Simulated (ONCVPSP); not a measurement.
## Pseudopotential generation for gallium: ONCV, PBEsol, scalar-relativistic.

```json
{
  "Element": "gallium",
  "Generator": "ONCVPSP 4.0.1",
  "Type": "optimised norm-conserving Vanderbilt (ONCV)",
  "Functional": "PBEsol",
  "Relativity": "scalar-relativistic",
  "Frozen core": "[Ar] 3d10",
  "Valence charge": "3",
  "Reference configuration": "4s2 4p1",
  "Partial waves": "4s: rc 1.35 bohr, ncon 4, nbas 9, qcut 3.8 1/bohr, 2 projectors, debl 3.5 Ha; 4p: rc 2.85 bohr, ncon 5, nbas 10, qcut 2.7 1/bohr, 1 projector; d scattering state at 0.02 Ha: rc 2.55 bohr, ncon 4, nbas 9, qcut 4.2 1/bohr, 3 projectors, debl 2.7 Ha",
  "Local potential": "polynomial inside 1.10 bohr (lpopt 5, dvloc0 0 Ha)",
  "Core correction": "Teter function, fcfact 4.25, rcfact 1.7"
}
```

Task: Is a potential produced?

Result: No. ONCVPSP 4.0.1 stopped with "optimize: ERROR ps0norm > uunorm, code will stop": the continuity conditions at rc already need more norm inside rc than the all-electron wave has, so norm conservation cannot be met. It happened in the s channel.

The ONCVPSP run behind this lasted 0.44 s of wall time on one thread (processor not recorded).
